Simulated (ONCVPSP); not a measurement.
**What one change does to a pseudopotential (einsteinium, ONCV)**

ONCVPSP 4.0.1 input, shortened (lines: element, Z, core and valence counts, functional; n l f; lmax; l rc ep ncon nbas qcut; lloc lpopt rc5 dvloc0; l nproj debl; icmod fcfact rcfact), LDA (Perdew-Zunger), scalar-relativistic:

```
  Es 99.00   13    4        3      upf
    1    0    2.00
    2    0    2.00
    2    1    6.00
    3    0    2.00
    3    1    6.00
    3    2   10.00
    4    0    2.00
    4    1    6.00
    4    2   10.00
    4    3   14.00
    5    0    2.00
    5    1    6.00
    5    2   10.00
    5    3   11.00
    6    0    2.00
    6    1    6.00
    7    0    2.00
    3
    0    1.95    0.00    4    8    6.40
    1    1.70    0.00    4    9    4.20
    2    2.05    0.02    4    9    5.60
    3    1.10    0.00    4    8   11.20
    4    4    1.00    4.00
    0    2    3.60
    1    2    1.30
    2    1    3.90
    3    1    1.20
    3    5.25    1.55
```

In the d channel the program set the typed energies aside and used 0.050 Ha.

Change: f: ncon 3, nbas 7.

Cutoffs: the cutoffs (Ha) at which the residual kinetic energy of the hardest occupied pseudo-wave falls to 1 and 0.1 mHa per electron; they do not see the model core or the augmentation charge, which bear on the density cutoff. Errors are all-electron minus pseudo energies relative to the spin-unpolarised reference configuration.

Task: What does the change do?

Result: The potential gets softer (95 Ha and 215 Ha → 72 Ha and 186 Ha); both files keep a bound ghost (s); of the 4 tests that both files solve, the error grows in 0 and shrinks in 1 by more than 15 % and 0.3 meV (median size 16.0 → 12.2 meV).

| quantity | base | changed |
| --- | --- | --- |
| cutoff, loose | 95 Ha | 72 Ha |
| cutoff, tight | 215 Ha | 186 Ha |
| loose cutoff by channel | s 15 Ha, p 72 Ha, f 95 Ha | s 15 Ha, p 72 Ha, f 65 Ha |
| bound ghosts | s | s |
| GHOST(+) flags under 300 eV | d at 50.9 eV, p at 106.3 eV | d at 50.9 eV, p at 106.3 eV |
| error for 5f11 6s2 6p6 7s1, meV [ΔE 6.94 eV] | -5.2 | -5.2 |
| error for 5f11 6s2 6p6 7s0, meV [ΔE 19.68 eV] | -14 | -14 |
| error for 5f10 6s2 6p6 7s0, meV [ΔE 46.29 eV] | +18 | +10 |
| error for 5f12 6s2 6p6 7s0, meV [ΔE 6.94 eV] | -56 | -50 |
| s: phases at 1.98 bohr within 0.05 rad from the reference energy up to (Ha; the scan ends near 5) | to the end of the scan | to the end of the scan |
| p: phases at 1.73 bohr within 0.05 rad from the reference energy up to (Ha; the scan ends near 5) | 3.4 | 3.4 |
| d: phases at 2.08 bohr within 0.05 rad from the reference energy up to (Ha; the scan ends near 5) | 1.2 | 1.2 |
| f: phases at 1.12 bohr within 0.05 rad from the reference energy up to (Ha; the scan ends near 5) | to the end of the scan | to the end of the scan |
| rms error of d²Exc/dni dnj with the model core, mHa | 1.58 | 1.59 |

 A true bound ghost makes a file unfit for plane-wave use even where its test errors are small: the radial tests pick states by their node count and pass the ghost by.

Of two timed runs behind this, the shorter took 4.7 s of wall time and the longer 4.8 s, on one thread (processor not recorded).
